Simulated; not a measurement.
Gas-phase electronic energies from the program, PBE0-D4/def2-TZVP geometries. CCSD(T)/CBS is the MP2 limit (def2-TZVPP, def2-QZVPP) plus CCSD(T) − MP2 in def2-TZVPP, frozen cores. Functionals use def2-TZVPP. B3LYP here is the variant with VWN-RPA as its local correlation; programs differ in this. def2 core potentials past Kr. For Ge, Sn outer-core shells are correlated without core-valence functions, which leaves a few kJ/mol of doubt a bond. Scalar relativity is left out up to krypton. Each species was taken in one conformer, which may not be the lowest.

Reaction (ligand exchange at the Si–O bond): `[NH2][Sn][O][SiH3]` + `[CH3][Ge][OH]` → `[CH3][Ge][O][SiH3]` + `[NH2][Sn][OH]`

Question: Is it downhill or uphill in electronic energy at CCSD(T)/CBS, and by how much? (Estimate.)

Answer: Computed: Uphill: ΔE = +12.1 kJ/mol.

Question: What do these levels give: BLYP, r2SCAN, B3LYP, r2SCANh, r2SCAN0, CAM-B3LYP, RPA@PBE/def2-TZVPP, MP2/def2-SVP, MP2/def2-QZVPP, SCS-MP2/def2-QZVPP, MP2/CBS(def2), CCSD/CBS(def2)? (Estimate.)

Answer: The calculation gave: BLYP 9.6, r2SCAN 12.0, B3LYP 10.3, r2SCANh 12.0, r2SCAN0 11.9, CAM-B3LYP 11.0, RPA@PBE/def2-TZVPP 12.7, MP2/def2-SVP 15.1, MP2/def2-QZVPP 11.4, SCS-MP2/def2-QZVPP 11.0, MP2/CBS(def2) 11.3, CCSD/CBS(def2) 11.6 kJ/mol.

Largest T1 diagnostic among the species: 0.017.

At CCSD(T), def2-SVP lies +4.3 kJ/mol from the extrapolated value and def2-TZVPP +0.4 kJ/mol. Leaving LDA and LC-ωPBE aside and taking each functional with its dispersion term where it has one, the values, not all of them listed here, spread over 3.3 kJ/mol, from B2PLYP to B97M-V.

Wall times of runs on species here (6 to 10 atoms): PBE0-D4/def2-TZVPP single point (4 runs), 0.95 to 6.5 s each; PBE0-D4/def2-TZVP vibrational analysis (4 runs), 26 s to 7.9 min each. They ran on 2 to 4 threads of Arm Neoverse V2 (where recorded). Some hosts were shared with other jobs. The program was a development build.
